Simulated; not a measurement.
Results of a calculation; reference values are marked as such.
Sm5+, 57 electrons, occupied as [Xe] 4f2 6p1 (not the ground configuration).

Code: a radial shooting solver on a logarithmic mesh with Libxc functionals. Model: scalar-relativistic Kohn-Sham, PBE, spin-polarised, spherical densities, finite nucleus; open shells are filled with parallel spins first (spin-orbit coupling, left out, can overturn this in heavy ions); Fermi nuclear charge, rms radius 5.0819 fm.

Energy parts (eV):
part                      energy
total                 -283531.61
kinetic                303075.40
electron-nucleus      -685175.79
Hartree                104873.43
exchange-correlation    -6304.66

Orbitals (lengths in bohr, moments of r in powers of bohr):
\begin{tabular}{lrrrrr}
orbital & occ. & eigenvalue (eV) & <r^4> & <r> & <r^2> \\ \hline
1s up & 1 & -46761.69 & 1.317e-06 & 0.02274 & 0.0007049 \\
1s down & 1 & -46761.67 & 1.317e-06 & 0.02274 & 0.0007049 \\
2s up & 1 & -7719.512 & 0.0002123 & 0.09703 & 0.01111 \\
2s down & 1 & -7719.485 & 0.0002123 & 0.09703 & 0.01111 \\
2p up & 3 & -6896.069 & 0.0001574 & 0.08549 & 0.008922 \\
2p down & 3 & -6896.038 & 0.0001574 & 0.08549 & 0.008922 \\
3s up & 1 & -1768.408 & 0.008334 & 0.2550 & 0.07430 \\
3s down & 1 & -1767.498 & 0.008322 & 0.2549 & 0.07425 \\
3p up & 3 & -1510.979 & 0.008719 & 0.2534 & 0.07441 \\
3p down & 3 & -1510.071 & 0.008703 & 0.2533 & 0.07435 \\
3d up & 5 & -1162.051 & 0.007043 & 0.2311 & 0.06284 \\
3d down & 5 & -1161.348 & 0.007025 & 0.2310 & 0.06276 \\
4s up & 1 & -425.5065 & 0.1987 & 0.5737 & 0.3710 \\
4s down & 1 & -423.3760 & 0.1988 & 0.5737 & 0.3710 \\
4p up & 3 & -339.8684 & 0.2551 & 0.6047 & 0.4152 \\
4p down & 3 & -337.7604 & 0.2555 & 0.6048 & 0.4153 \\
4d up & 5 & -219.4720 & 0.3815 & 0.6515 & 0.4902 \\
4d down & 5 & -217.3954 & 0.3834 & 0.6519 & 0.4910 \\
5s up & 1 & -113.3682 & 4.693 & 1.277 & 1.821 \\
5s down & 1 & -112.3006 & 4.751 & 1.282 & 1.833 \\
5p up & 3 & -88.9049 & 7.344 & 1.420 & 2.259 \\
5p down & 3 & -88.0240 & 7.403 & 1.424 & 2.271 \\
4f up & 2 & -88.0198 & 1.015 & 0.7644 & 0.7088 \\
4f down & 0 & -86.0362 & 1.049 & 0.7688 & 0.7184 \\
6p up & 1 & -37.7093 & 129.0 & 2.965 & 9.742 \\
6p down & 0 & -36.2768 & 122.1 & 2.921 & 9.467 \\
\end{tabular}

The highest occupied level is 6p up at -37.709 eV. The configuration is held as typed, so some empty levels lie below it. The spin density at the nucleus is -0.012 e/bohr^3 (1s -0.148, 2s -0.242, 3s -5.153, 4s 1.069, 5s 4.462). The electron density at the nucleus is 5.569e+05 e/bohr^3 (large components only).

Timing: the calculation behind this took 0.26 s (wall time) on one thread (processor not recorded).
